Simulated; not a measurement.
Geometry optimisation, RKS PBE/def2-SVP.

input.yaml

```yaml
crystal:
  periodic: [false, false, false]
  atoms:
    - { symbol: Ge, position_ang: [0.0, 0.0, 0.0] }
    - { symbol: O, position_ang: [0.0, 0.0, 2.12] }
    - { symbol: H, position_ang: [-0.9095, -0.2814, 2.4571] }
    - { symbol: H, position_ang: [1.4616, 0.0, -0.5162] }
    - { symbol: Ge, position_ang: [-1.1304, 1.9584, -0.7992] }
    - { symbol: H, position_ang: [-2.6003, 1.6043, -1.1405] }
    - { symbol: H, position_ang: [-1.1048, 3.0541, 0.2968] }
    - { symbol: H, position_ang: [-0.4177, 2.4843, -2.0712] }
    - { symbol: H, position_ang: [-0.73, -1.2648, -0.5162] }
    - { symbol: "N", position_ang: [0.8285, 1.9267, 0.6969] }
    - { symbol: H, position_ang: [1.668, 1.9396, 1.3439] }
    - { symbol: Si, position_ang: [0.0693, 3.4912, 0.1598] }
    - { symbol: H, position_ang: [-0.6848, 3.2698, -1.0706] }
    - { symbol: H, position_ang: [-0.8311, 3.9785, 1.2007] }
    - { symbol: H, position_ang: [1.114, 4.482, -0.0821] }
    - { symbol: H, position_ang: [0.5079, 1.1811, 1.7912] }
basis:
  gaussian: { orbitals: def2-SVP }
hamiltonian:
  xc: pbe
relax:
  f_tol: 0.15
  max_steps: 25
  restrain:
    - { distance: [0, 9], at: 1.91, k: 30.0 }
    - { distance: [15, 1], at: 1.01, k: 30.0 }
    - { distance: [0, 1], at: 2.97, k: 30.0 }
    - { distance: [15, 9], at: 2.26, k: 30.0 }
```

Launched with:

```bash
$ dft run input.yaml --threads 4 --pin off --max-ram 5120MiB --backend cpu --events-out ev --progress --plain --runs-dir out
```

Where does it end, and by what steps?

It did not converge within its limit. The restraints hold the end off the free minimum; the threshold counts their pulls, which the force column leaves out. Restrained pairs: Ge1–N10 (2.21 → 1.90 Å), O2–H16 (1.33 → 1.00 Å), Ge1–O2 (2.12 → 2.98 Å), N10–H16 (1.36 → 2.25 Å). After 24 steps the energy has fallen by 11.852 eV (the restraints' own energy left out); H7 moved furthest, 1.77 Å. The start is strongly strained (largest force component 9 eV/Å), so its close contacts needn't be bonds.

```
step  energy less start (eV)  largest force component (eV/Å)  accepted
   0                  0.0000                           9.488       yes
   1                 -2.0208                           6.271       yes
   2                 -3.5681                           4.798       yes
   3                 -6.0997                           2.666       yes
   4                 -8.1545                           1.336       yes
   5                 -9.3664                           1.023       yes
   6                -10.1700                           1.095       yes
   7                -10.7432                           0.913       yes
   8                -11.1288                           0.572       yes
   9                -11.3706                           0.463       yes
  10                -11.4976                           0.557       yes
  11                -11.5496                           0.644       yes
  12                -11.5838                           0.783       yes
  13                -11.6060                           0.618       yes
  14                -11.6109                           0.588       yes
  15                -11.6262                           0.621       yes
  16                -11.6402                           0.979       yes
  17                -11.6639                           1.290       yes
  18                -11.7070                           0.997       yes
  19                -11.7591                           0.725       yes
  20                -11.7575                           1.296        no
  21                -11.7812                           0.665       yes
  22                -11.8027                           0.555       yes
  23                -11.8244                           0.611       yes
  24                -11.8523                           0.510       yes
```

```xyz
16
Properties=species:S:1:pos:R:3
Ge 0.356 0.570 -0.515
O -0.826 0.375 2.213
H -1.456 0.933 2.712
H 1.210 0.419 -1.821
Ge -1.860 1.380 -1.134
H -2.728 0.177 -1.587
H -2.579 2.117 0.024
H -1.730 2.351 -2.342
H 0.380 -0.792 0.218
N 1.237 1.862 0.570
H 2.241 1.663 0.662
Si 0.834 3.570 0.633
H 0.574 4.198 -0.716
H -0.405 3.784 1.465
H 1.988 4.288 1.279
H 0.005 0.927 2.210
```

Run time: 27 s on 4 threads of AMD EPYC 9R45 96-Core Processor (Zen 5), on a shared host, peak memory 0.29 GiB.
